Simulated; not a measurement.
An input meant for the cluster Te₂Pt (charge 0, multiplicity 11; atoms displaced at random, 0.08 Å in each coordinate).

```yaml
crystal:
  periodic: [false, false, false]
  atoms:
    - {symbol: Pt, position_ang: [-0.182513, -1.337541, -0.374219]}
    - {symbol: Te, position_ang: [-0.639575, 0.702499, 1.155510]}
    - {symbol: Te, position_ang: [1.086260, 0.675667, -0.786777]}
basis:
  gaussian: {orbitals: def2-mTZVP, fitting: {mean_field: cc-pVTZ-jkfit}}
magnetization: {spin_polarized: true, initial_magnetization: 10}
hamiltonian: {xc: {name: PBE0}, dispersion: d3bj}
output: {forces: true}
```

```sh
$ dft run in.yaml --threads 2 --pin off --events-out ev --progress --plain --max-ram 4352MiB
```

Shortened log:

```
Functional definition: PBE0
Error: [file] the basis set cc-pVTZ-JKFIT has no functions for Pt
```

In the def2 sets Pt, Te take a core potential; there is no spin–orbit coupling.

Time and hardware: the calculation behind this (3 atoms in its input) lasted 0.05 s of wall time on 2 threads of Arm Neoverse V2. The host was shared, and the program was a development build.
